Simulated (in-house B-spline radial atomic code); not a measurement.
Settings and results of a run for the chromium ion Cr⁺. Level of theory: scalar-relativistic (X2C) LDA VWN5, spin-polarised, spherical fractional occupations, Fermi nucleus of rms radius 3.6452 fm; calculated with a radial B-spline atomic code at the basis-set limit.

Command:
```bash
python run_scf.py task.json out
```
Settings (nuclear radius in fm, mass in u):
```
Z                24
configuration    [Ar] 3d5
hamiltonian      x2c
method           lda,vwn
spin_polarised   True
nucleus          fermi
rms_radius       3.6452
atomic_mass      51.9405
speed_of_light   137.035999084
```

Output (hartree, bohr):
```
 radial grid: 75 intervals, B-splines of order 8, outer radius 40.5882 bohr

 iter        energy (Eh)    residual
    1       -1039.851535    3.44e-01
    2       -1041.667837    5.16e-01
    3       -1048.017927    6.67e-02
    4       -1048.209905    3.74e-02
    5       -1048.226459    1.66e-02
    6       -1048.228745    1.02e-02
    7       -1048.233118    9.19e-04
    8       -1048.233147    1.55e-04
    9       -1048.233147    3.72e-06
   10       -1048.233147    2.09e-07

 total energy                     -1048.23315
 kinetic                            1059.8039
 electron-nucleus                  -2500.1714
 Hartree                             438.8566
 exchange-correlation                -46.7222

 orbital      occ     eigenvalue          <r>       <r^2>       <1/r>     <1/r^2>       <r^4>       r_max
 1s up      1.000      -215.6451    0.0633844   0.0054152     24.1137     1230.36 7.57738e-05     0.04137
 1s down    1.000      -215.6454    0.0633837  0.00541506     24.1138     1230.37  7.5767e-05     0.04137
 2s up      1.000       -24.6778     0.293941    0.102176     5.07554     114.216    0.018319      0.2441
 2s down    1.000       -24.6132     0.293455    0.101817     5.08443     114.589   0.0181756      0.2439
 2p up      3.000       -20.8098     0.260406   0.0835402     4.94729      33.821   0.0142999      0.1977
 2p down    3.000       -20.7598     0.259855   0.0831521     4.95537     33.9149   0.0141498      0.1975
 3s up      1.000        -3.0000     0.905032    0.947723     1.57046     16.6953      1.4731      0.7781
 3s down    1.000        -2.8416     0.907467    0.953433     1.56517     16.5634     1.49699      0.7785
 3p up      3.000        -1.9650     0.968832     1.11105     1.42528     4.56916     2.20564      0.7985
 3p down    3.000        -1.8095     0.974027     1.12492     1.41776     4.52009     2.28308      0.7995
 3d up      5.000        -0.4089      1.38009     2.55923     1.00595     1.43855     18.1169      0.8357
```

Radii and densities under X2C are those of the two-component orbitals, without the picture-change correction, which makes inner s shells of heavy atoms about 5 % too small.

Run time: a run of the calculation behind this took 0.2 s (wall time) on one thread (processor not recorded).
